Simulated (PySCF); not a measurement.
Changes within a family of molecules, several properties at once.

PySCF, CAM-B3LYP/def2-SVPD, density fitting, gas phase; each molecule at its own GFN2-xTB geometry, one conformer. Singlet excitations by full TDDFT with frozen cores and triplets by Tamm–Dancoff TDDFT. 

Torsions of the conformers computed, which needn't be the lowest (atom-mapped SMILES):
- `[O:1]=[C:2]([OH:3])[C:4]#[C:5][C:6]1=[CH:7][CH2:8][SiH2:9]1`: H–O3–C2–O1 0°
- `[NH2:1][CH2:2][C:3]#[C:4][C:5]1=[CH:6][CH2:7][SiH2:8]1`: H–N1–C2–C3 -59°, H–N1–C2–C3 59°

Reference: `C#CC#CC1=CC[SiH2]1`, with HOMO energy -7.81 eV, LUMO energy -0.50 eV, lowest singlet excitation 4.01 eV, lowest triplet excitation 2.92 eV, mean polarisability 122.5 au and dipole moment 1.63 D.

Changes against it:

| molecule | Δ HOMO energy (eV) | Δ LUMO energy (eV) | Δ lowest singlet excitation (eV) | Δ lowest triplet excitation (eV) | Δ mean polarisability (au) | Δ dipole moment (D) |
| --- | --- | --- | --- | --- | --- | --- |
| FCC#CC1=CC[SiH2]1 | -0.26 | +0.65 | +1.23 | +0.47 | -20.7 | +0.71 |
| ClC(Cl)C#CC1=CC[SiH2]1 | -0.55 | -0.01 | +0.74 | +0.34 | +11.1 | +1.68 |
| O=C(O)C#CC1=CC[SiH2]1 | -0.77 | -0.47 | +0.15 | +0.17 | -10.5 | +1.74 |
| NCC#CC1=CC[SiH2]1 | -0.05 | +0.84 | +0.99 | +0.47 | -12.1 | -0.06 |

Rows whose labels were lost:

```json
{"row": "P", "Δ HOMO energy (eV)": "-0.84", "Δ LUMO energy (eV)": "-0.59", "Δ lowest singlet excitation (eV)": "+0.28", "Δ lowest triplet excitation (eV)": "+0.10", "Δ mean polarisability (au)": "-11.4", "Δ dipole moment (D)": "+4.76"}
{"row": "Q", "Δ HOMO energy (eV)": "-0.72", "Δ LUMO energy (eV)": "-0.40", "Δ lowest singlet excitation (eV)": "-0.13", "Δ lowest triplet excitation (eV)": "+0.34", "Δ mean polarisability (au)": "-15.5", "Δ dipole moment (D)": "+3.19"}
```

Which row belongs to which of `O=CC#CC1=CC[SiH2]1` and `N#CC#CC1=CC[SiH2]1`?

P = `N#CC#CC1=CC[SiH2]1` and Q = `O=CC#CC1=CC[SiH2]1`. P and Q are told apart most clearly by the dipole moment (+4.76 against +3.19 D).

Run times: 7 timed runs behind this (TDDFT CAM-B3LYP/def2-SVPD; inputs of 13 to 17 atoms) took 70 s to 1.9 min of wall time each (median 82 s), on one thread of Arm Neoverse N1 or Arm Neoverse V2. The hosts were shared with other jobs, which can slow a run.
